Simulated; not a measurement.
Results of a calculation; reference values are marked as such.
Species: Pu9+. Configuration: [Hg] 5f3 6p2. Code: a radial shooting solver on a logarithmic mesh with Libxc functionals. Model: Dirac Kohn-Sham, PBE, spin-unpolarised, spherical densities, finite nucleus; open shells fill j = l - 1/2 first; Fermi nuclear charge, rms radius 5.8948 fm.

Spin-orbit splittings of the eigenvalues, e(l+1/2) - e(l-1/2), with zeta = 2 splitting/(2l+1) and mean radii in bohr:

| shell | occ. | splitting (eV) | zeta (eV) | <r> j=l-1/2 | <r> j=l+1/2 |
|---|---|---|---|---|---|
| 2p | 6 | 4261 | 2841 | 0.04413 | 0.05463 |
| 3p | 6 | 987.3 | 658.2 | 0.1336 | 0.1525 |
| 3d | 10 | 198.0 | 79.19 | 0.1313 | 0.1369 |
| 4p | 6 | 260.3 | 173.6 | 0.3069 | 0.3438 |
| 4d | 10 | 47.59 | 19.04 | 0.3396 | 0.3506 |
| 4f | 14 | 12.65 | 3.613 | 0.3376 | 0.3429 |
| 5p | 6 | 63.83 | 42.56 | 0.6616 | 0.7386 |
| 5d | 10 | 9.737 | 3.895 | 0.8145 | 0.8397 |
| 5f | 3 | 1.533 | 0.4380 | 1.087 | 1.103 |
| 6p | 2 | 14.76 | 9.838 | 1.403 | 1.547 |

The run behind this took 0.19 s of wall time on one thread (processor not recorded).
